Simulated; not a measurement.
The numbers below are computed, except where a source is named.
Problem. These are the eigenvalues of the occupied orbitals of an atom or ion with whole-number occupations (eV). Level of theory: scalar-relativistic Kohn-Sham, PBEsol, spin-polarised, spherical densities, finite nucleus; Fermi nuclear charge, rms radius of each element as measured or else 0.836 A^(1/3) + 0.57 fm (a radial shooting solver on a logarithmic mesh with Libxc functionals).

1s up: -104466.6
1s down: -104466.6
2s up: -19511.14
2s down: -19510.68
2p up: -16511.33
2p down: -16510.94
3s up: -5118.375
3s down: -5118.159
3p up: -4274.978
3p down: -4274.745
3d up: -3491.224
3d down: -3490.871
4s up: -1529.281
4s down: -1528.848
4p up: -1252.239
4p down: -1251.816
4d up: -956.0338
4d down: -955.5274
4f up: -635.8968
4f down: -635.3198
5s up: -586.4768
5s down: -583.9270
5p up: -496.5719
5p down: -493.6301
5d up: -393.8427

Which element is it, and in what charge state? The configuration may be excited. Open shells, if any, are filled with parallel spins first.

Solution. Z = 88, radium, charge +18: Ra18+ in [Xe] 4f14 5d2. The list shows which subshells hold electrons but not how many an open one holds; the 1s level, -3839.1 hartree, gives Z - s = 87.6 by -(Z - s)^2/2, which with screening and relativity narrows Z to a few neighbours, and the depths of the outer levels then fix element, charge and occupations together.

The calculation behind this took 0.29 s (wall time) on one thread (processor not recorded).
